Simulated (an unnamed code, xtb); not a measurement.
One start relaxed at several levels (xtb for GFN2-xTB, else the unnamed code in def2-TZVP; the unnamed code runs unrestricted): H9Si4 (intended: SMILES [SiH2][SiH2][SiH2][SiH3]), torsions set: Si1-Si2-Si3-Si4 = 0 deg, Si2-Si3-Si4-H11 = 60 deg.

```xyz
13

Si    -1.6286     1.7374    -0.8354
Si    -1.6300    -0.4629    -0.2527
Si     0.4014    -1.2927     0.5127
Si     2.1923     0.1644     0.6076
H     -0.5468     2.2413    -1.6941
H     -2.8251     2.4561    -1.2790
H     -2.6424    -0.6069     0.8165
H     -2.1404    -1.3885    -1.2893
H      0.1796    -1.9182     1.8282
H      0.7416    -2.4391    -0.3488
H      1.9400     1.3072     1.4905
H      3.3787    -0.5141     1.1368
H      2.5796     0.7162    -0.6934
```
Charge 0, spin multiplicity 2.

Bonds are judged by distance (1.2 times the sum of covalent radii, 1.32 for bridging hydrogen, 1.5 where pieces are held stiffly; atoms across a flat four-ring of two O, N, S or halogen bridges, and doubly bridged s-block atoms, are not joined).

The multiplicity alone is fixed; the levels may sit in different spatial states.

| level | first stationary point | lowering from it (kcal/mol) | final structure | point group | Si–Si bonds (Å) | Si–H bonds (Å) | lowest mode (cm⁻¹) | rough cost (core-s, shared machine) |
|---|---|---|---|---|---|---|---|---|
| GFN2-xTB | very flat minimum (lowest mode 11 cm⁻¹; its symmetry is not resolved) | 0.0 | same bonds | C1 | 2.278 to 2.324 | 1.464 to 1.480 | 11 | - |
| PBE | minimum | 0.0 | same bonds | C1 | 2.334 to 2.352 | 1.497 to 1.504 | 27 | 700 |
| B3LYP (VWN5) | minimum | 0.0 | same bonds | C1 | 2.340 to 2.356 | 1.484 to 1.490 | 30 | 900 |

GFN2-xTB: Another start of this set ends 1.87 kcal/mol lower at this level (same bonds; that end against this one: sorted bond angles differing by up to 10°; Si–Si–Si–Si torsions 179° against 58°; Cs).
GFN2-xTB: This xTB method has no spin polarisation; the multiplicity only sets the occupations.
PBE: Another start of this set ends 1.26 kcal/mol lower at this level (same bonds; that end against this one: another conformation, Si–Si–Si–Si torsions 180° against 58°; Cs).
PBE, B3LYP (VWN5): At the end point <S²> = 0.75.
B3LYP (VWN5): Another start of this set ends 1.28 kcal/mol lower at this level (same bonds; that end against this one: another conformation, Si–Si–Si–Si torsions 179° against 63°; Cs).
